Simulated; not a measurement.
IIn, triplet, geometry from GFN2-xTB (such geometries of metal compounds can be far from the true shape) (the spin is typed, not shown lowest) (all electrons, no relativity), with bond 2-1 at 3.0 times its length.

The input:
Input:
```yaml
crystal:
  periodic: [false, false, false]
  atoms:
    - {symbol: In, position_ang: [-0.00000000, -0.00000000, -1.50442166]}
    - {symbol: I, position_ang: [0.00000000, 0.00000000, 7.18148455]}
basis:
  gaussian:
    orbitals: 3-21G.json
hamiltonian:
  xc: hf
magnetization: {spin_polarized: true, initial_magnetization: 2}
scf: {lower_state_search: off}
```
The basis file holds 3-21G in the JSON format of the Basis Set Exchange.

Question: What does this run give for the <S^2>, total energy, number of basis functions?

Answer: 
```json
{
 "<S^2>": "2.001",
 "total_energy": "-342942.8954 eV",
 "number_of_basis_functions": "66"
}
```
